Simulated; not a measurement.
Correlation energies from several functionals, in hartree. Species: U9+ [Hg] 6p3; Ra2+ [Rn]; As [Ar] 3d10 4s2 4p3; Rn3+ [Hg] 6p3. Calculated with a radial shooting solver on a logarithmic mesh with Libxc functionals: non-relativistic Kohn-Sham, PBE, spin-polarised, spherical densities, point nucleus. Every spin shell is full or empty, so the densities are truly spherical. Functionals are evaluated on that one density, not self-consistently.

functional      U9+     Ra2+       As     Rn3+
PW92        -9.1466  -9.1254  -2.9270  -8.8252
PZ          -9.1558  -9.1364  -2.9214  -8.8319
Chachiyo    -9.0554  -9.0294  -2.8820  -8.7311
PBE         -5.3429  -5.3955  -1.5581  -5.1961
PBEsol      -5.9779  -6.0316  -1.7847  -5.8126
LYP         -4.6514  -4.7184  -1.5567  -4.5516
P86         -6.0164  -6.0623  -1.7725  -5.8388
AM05        -8.6448  -8.6126  -2.7020  -8.3304
OP (B88)    -4.5702  -4.6355  -1.4963  -4.4639
TPSS        -5.3383  -5.3931  -1.5608  -5.1917
SCAN        -5.3758  -5.4160  -1.5690  -5.2229
r2SCAN      -5.3942  -5.4371  -1.5802  -5.2417
B95         -6.7694  -6.7282  -1.8590  -6.4842
Tao-Mo      -5.2338  -5.2781  -1.4861  -5.0832

Timing: 4 timed runs behind this took 0.21 to 0.35 s of wall time each, on one thread (processor not recorded).
